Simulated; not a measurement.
Computed with an electronic-structure code on PBE0-D4/def2-TZVP structures; ΔE is electronic, products minus reactants. CCSD(T)/CBS is the MP2 limit (def2-TZVPP, def2-QZVPP) plus CCSD(T) − MP2 in def2-TZVPP, frozen cores. DFT in def2-TZVPP. B3LYP here is the variant with VWN-RPA as its local correlation; programs differ in this. For Ge outer-core shells are correlated without core-valence functions, which leaves a few kJ/mol of doubt a bond. Scalar relativity is left out up to krypton. Each species was taken in one conformer, which may not be the lowest.

Consider the redistribution: `C[SiH](S)O[SiH3]` + `[SiH3][NH][GeH3]` → `C[SiH](S)N[SiH3]` + `[SiH3][O][GeH3]`.

```tsv
level	ΔE (kJ/mol)	difference from CCSD(T)/CBS
PBE-D4	22.7	-3.7
r2SCAN-D4	24.6	-1.8
PBE0-D4	24.3	-2.1
B3LYP-D4	24.9	-1.5
ωB97X-V	24.3	-2.1
ωB97M-V	24.8	-1.6
PBE	23.4	-3.0
PBE0	24.9	-1.5
B3LYP	25.9	-0.5
MP2/def2-TZVPP	25.3	-1.1
SCS-MP2/def2-TZVPP	25.0	-1.4
CCSD/def2-TZVPP	26.4	0.0
MP2/def2-QZVPP	25.7	-0.7
HF/CBS(def2)	27.1	0.7
MP2/CBS(def2)	26.2	-0.2
CCSD/CBS(def2)	27.2	0.8
CCSD(T)/CBS	26.4	0
```

Largest T1 diagnostic among the species: 0.012.

CCSD(T)/CBS has its own doubt, a few kJ/mol and more with outer-core shells, so smaller differences from it don't rank the levels.

Wall times of runs on species here (9 to 14 atoms): PBE-D4/def2-TZVPP single point (4 runs), 1.7 to 4.2 s each on 2 to 4 threads, plus one NVIDIA H100 GPU for one of the runs; PBE0-D4/def2-TZVP vibrational analysis (2 runs), 61 s to 2.2 min each on 2 threads. They ran on AMD EPYC 7R13 or Arm Neoverse V1 (where recorded). Some hosts and some GPUs were shared, and the program was a development build.
